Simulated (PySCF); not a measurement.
Isomers of C4H13PSi2, one conformer each; single-point electronic energies without zero-point terms and without any empirical dispersion term.

All values: PBE0/pcSseg-1 (PySCF, non-relativistic), each on one gas-phase PBE0-D3(BJ)/def2-SVP geometry that isn't relaxed in the solvent. The solvent is an IEF-PCM continuum (van der Waals radii × 1.2). Specific hydrogen bonds and non-electrostatic terms are outside this model.

```csv
isomer,"relative energy, gas (kcal/mol)",dipole (D)
`[Si@@H]1(C)CCC[Si@@H]1P`,0.0,0.68
`[SiH2](C(C)=C)P[SiH2]C`,18.3,0.78
`C1([SiH2]P[SiH3])CCC1`,30.7,1.35
```

Problem. How do the relative energies look in tetrahydrofuran (ε = 7.426)?

Solution. 
```csv
isomer,"relative energy, solvent (kcal/mol)",E(solvent) − E(gas) (kcal/mol),dipole in solvent (D)
`[Si@@H]1(C)CCC[Si@@H]1P`,0.0,-1.7,0.84
`[SiH2](C(C)=C)P[SiH2]C`,17.8,-2.2,1.11
`C1([SiH2]P[SiH3])CCC1`,30.8,-1.5,1.63
```

The order is unchanged. Conformers: `[CH3:1][Si@@H:2]1[CH2:3][CH2:4][CH2:5][Si@@H:6]1[PH2:7]` with C5–Si6–P7–H -179° and 87°, C1–Si2–C3–C4 -90°, Si2–C3–C4–C5 -53°, C3–C4–C5–Si6 54°, C4–C5–Si6–P7 81°; `[CH2:1]=[C:2]([CH3:3])[SiH2:4][PH:5][SiH2:6][CH3:7]` with C1–C2–Si4–P5 -8°, C2–Si4–P5–Si6 178°, Si4–P5–Si6–C7 169°; `[SiH3:1][PH:2][SiH2:3][CH:4]1[CH2:5][CH2:6][CH2:7]1` with Si1–P2–Si3–C4 -75°, P2–Si3–C4–C5 72°, Si3–C4–C5–C6 140°, C4–C5–C6–C7 -18°, C5–C6–C7–C4 18°, Si3–C4–C7–C6 -141°. `[SiH2](C(C)=C)P[SiH2]C` gains most from the continuum, while `C1([SiH2]P[SiH3])CCC1` has the largest gas-phase dipole. The gains span 0.7 kcal/mol, the gas-phase energies 30.7 kcal/mol.

Timing: 6 timed runs behind this (PBE0/pcSseg-1 NMR shielding; inputs of 20 atoms) took 97 s to 2.6 min of wall time each (median 1.7 min), on one thread of Intel Xeon at 2.5 GHz. The hosts were shared with other jobs, which can slow a run.
